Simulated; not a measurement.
Candidate structures and what became of them. Formamidinium, drawn as NC=[NH2+]. Multiplicity 1 throughout.

Start A:

```xyz
8

N      1.1476     0.1897     0.0546
C     -0.0023    -0.4152     0.1508
N     -1.1461     0.1217    -0.1679
H      1.2263     1.1420    -0.2837
H      2.0080    -0.2734     0.3185
H     -0.0098    -1.4369     0.5221
H     -1.2136     1.0693    -0.5215
H     -2.0102    -0.3973    -0.0729
```
Charge +1, spin multiplicity 1.

Calculation: PBE/def2-TZVP, restricted.

```csv
,start,first stationary point,final structure,"point group; torsions N1-C2-N3-H7, H4-N1-C2-N3 (°)",ΔE (kcal/mol)
A,reference geometry (rough xTB geometry),minimum,same bonds,"C2v; 0, 0",0.0
B,"torsions set: N1-C2-N3-H7 = -60 deg, H4-N1-C2-N3 = -60 deg",minimum,same bonds,"C2v; 0, 0",0.0
C,"torsions set: N1-C2-N3-H7 = 0 deg, H4-N1-C2-N3 = 90 deg",minimum,same bonds,"C2v; 0, 0",0.0
D,"torsions set: N1-C2-N3-H7 = -60 deg, H4-N1-C2-N3 = 0 deg",minimum,same bonds,"C2v; 0, 0",0.0
E,"torsions set: N1-C2-N3-H7 = 60 deg, H4-N1-C2-N3 = -60 deg",minimum,same bonds,"C2v; 0, 0",0.0
F,"torsions set: N1-C2-N3-H7 = 90 deg, H4-N1-C2-N3 = 180 deg",minimum,same bonds,"C2v; 0, -180",0.0
G,"torsions set: N1-C2-N3-H7 = 180 deg, H4-N1-C2-N3 = -60 deg",minimum,same bonds,"C2v; 180, 0",0.0
H,flat 2D drawing taken as the geometry,minimum,same bonds,"C2v; 180, 180",0.0
```

ΔE is the electronic energy of the final structure above the lowest one found. Bonds are judged by distance (1.2 times the sum of covalent radii, 1.32 for bridging hydrogen, 1.5 where pieces are held stiffly; atoms across a flat four-ring of two O, N, S or halogen bridges, and doubly bridged s-block atoms, are not joined). An optimiser finds the nearest stationary point, so a lower structure may exist.
